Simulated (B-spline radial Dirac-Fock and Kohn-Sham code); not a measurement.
# Cm⁵⁹⁺: scattering cross sections and density moments

System: Cm⁵⁹⁺, [Kr] 4d1.

Model: configuration-average Dirac-Fock orbitals. Program: an atomic code on a B-spline grid.

```
Sum of ⟨r⟩                          : 5.370 bohr
Sum of ⟨r²⟩                         : 1.217 bohr²
Sum of ⟨1/r⟩                        : 725.12 per bohr
Langevin diamagnetic susceptibility : -0.964 × 10⁻⁶ cm³/mol
Lamb shielding (α²/3)Σ⟨1/r⟩         : 12870 ppm
```

Coherent scattering is the Thomson cross section weighted by f₀², without anomalous dispersion; incoherent scattering is Klein-Nishina weighted by S. The Lamb formula is the non-relativistic shielding expression. Electron correlation is left out. A dash stands where the photon energy is too low for the impulse approximation behind that column.

```tsv
hν (keV)	coherent (b)	incoherent (b)	incoherent per electron (b)
2	905.0	–	–
5	876.2	–	–
20	562.9	4.115	0.111
30	395.2	6.292	0.170
50	219.4	9.055	0.245
100	80.47	11.83	0.320
200	25.83	12.24	0.331
1000	1.362	7.582	0.205
```

Incoherent scattering overtakes coherent scattering between 200 and 1000 keV.

Values without a named source are computed, but for edge energies of neutral atoms, which are taken from tables.
